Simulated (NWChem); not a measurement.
Molecule: C₂H₁₀Al₂O₆; SMILES of its parts [Al]([OH])([O]C)[OH].[OH][Al]([O]C)[OH]

```xyz
20

Al     0.0231    -1.3998     0.0943
Al    -0.0231     1.3998    -0.0943
O      1.1670    -0.0024    -0.2768
C      2.5728     0.0217    -0.1170
H      2.8862    -0.8143     0.5263
H      3.0703    -0.0621    -1.0955
H      2.8747     0.9668     0.3597
O      0.5710    -2.1104     1.5511
H      0.4903    -3.0520     1.7077
O     -0.4559    -2.4714    -1.1496
H     -0.7163    -2.2172    -2.0349
O     -1.1670     0.0024     0.2768
C     -2.5728    -0.0217     0.1170
H     -2.8862     0.8143    -0.5263
H     -2.8747    -0.9668    -0.3597
H     -3.0703     0.0621     1.0955
O      0.4559     2.4714     1.1496
H      0.7163     2.2172     2.0349
O     -0.5710     2.1104    -1.5511
H     -0.4903     3.0520    -1.7077
```
Atoms are numbered in this order, from 1.

All runs: NWChem. Coordinates come from a PBE0/def2-SVP optimisation. No frequency run checked for a minimum. Vzz is the largest principal value of the second derivative of the potential at the nucleus (NWChem prints the opposite sign); η is the asymmetry. Non-relativistic.

Estimate the computed values for PBE0/def2-SVP. Quantities: Vzz Al2 (a.u.); η Al2; Vzz O12 (a.u.); η O12; Vzz O19 (a.u.); η O19; Vzz O17 (a.u.); η O17.

The vzz Al2 (a.u.) is -0.386. The η Al2 comes out as 0.86. The vzz O12 (a.u.) comes out as 1.447 and the η O12 is 0.58. The vzz O19 (a.u.) is 1.407, the η O19 is 0.26 and the vzz O17 (a.u.) is 1.426. The η O17 comes out as 0.22.
